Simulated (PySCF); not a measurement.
Symmetry of computed structures. Level of theory: PBE0-D3(BJ)/def2-SVP geometry optimisation, gas phase, def2 core potentials past Kr in PySCF 2.14.0. The symmetry is that of the one conformer found, every atom within 0.08 Å of its image; none is proved a minimum here. The geometries of the anions come from a basis without diffuse functions.

Question: [WO4]2- (`[O]=[W-2](=[O])(=[O])=[O]`): symmetry, top, dipole?

Answer: Td; spherical top; symmetry number 12; 24 operations, which sort the 5 atoms into 2 sets; dipole about the centre of mass forbidden by symmetry (computed 0.00 D).

Question: Point group, rotor type and polarity of `[GeH3:1][c:2]1[cH:3][cH:4][cH:5][o:6]1` with H–Ge1–C2–C3 0° (nearest H)?

Answer: Cs; near-prolate asymmetric top; symmetry number 1; 2 operations, which sort the 12 atoms into 11 sets; dipole 0.79 D, in the ab plane, which is the mirror; heavy atoms equivalent by symmetry: none.

Question: What symmetry has `[O:1]=[N+:2]([O-:3])[c:4]1[cH:5][cH:6][cH:7][o:8]1`?

Answer: Cs; asymmetric top; symmetry number 1; 2 operations, which sort the 11 atoms into 11 sets; dipole 4.86 D, in the ab plane, which is the mirror; A, B, C = 5494, 1755, 1330 MHz; heavy atoms equivalent by symmetry: none.

Cost: 3 timed runs behind this (PBE0-D3(BJ)/def2-SVP geometry optimisation; inputs of 5 to 12 atoms) took 26 s to 2.4 min of wall time each, on one thread of Arm Neoverse V2 (where recorded). Some hosts were shared with other jobs, which can slow a run.
